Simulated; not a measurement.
Species: TeCl, charge 1, singlet. A triplet may lie lower; no result for it is given here. TeCl+ (SMILES Cl[Te+]).
B3LYP-D3(BJ)/def2-TZVP minimum from the program:
```xyz
2

Te     0.0000     0.0000    -0.5524
Cl     0.0000     0.0000     1.6897
```
Charge +1, spin multiplicity 1.

Total energies in def2-QZVPP, 12 correlated electrons, 14 frozen orbitals. UHF or UKS for unpaired electrons; spin-orbit terms are left out. Cores are frozen in correlated methods (noble-gas shells, and filled d and f shells in the p block). Past Kr the def2 sets carry scalar-relativistic core potentials. Spin-orbit terms, left out, reach several kcal/mol for Br and I, and more for heavier atoms. The T1 diagnostic of ClTe+ (Cl[Te+], singlet) reaches 0.025 in these runs. The restricted determinant of ClTe+ (Cl[Te+], singlet) is unstable towards broken spin symmetry in at least one set run. The spin of ClTe+ (Cl[Te+], singlet) was assumed, and the determinant is the lowest restricted solution found; a broken-symmetry unrestricted one lies lower. The largest double amplitude is 0.18 in CCSD but 0.63 in CCSDT(Q), a sign of strong multireference character. The CCSDT(Q) equations may have other solutions, so its energy is an uncertain yardstick here.

```tsv
method	program	energy (Eh)	minus CCSDT(Q) (mEh)
HF	unnamed code	-726.18917	381.60
MP2	unnamed code	-726.51211	58.66
CCSD	unnamed code	-726.54029	30.48
CCSD(T)	unnamed code	-726.56097	9.79
CCSDT(Q)	unnamed code	-726.57076	0.00
```

Rough core times of the program's runs on a shared machine: CCSD(T) under 20 s, CCSDT(Q) 9 min.
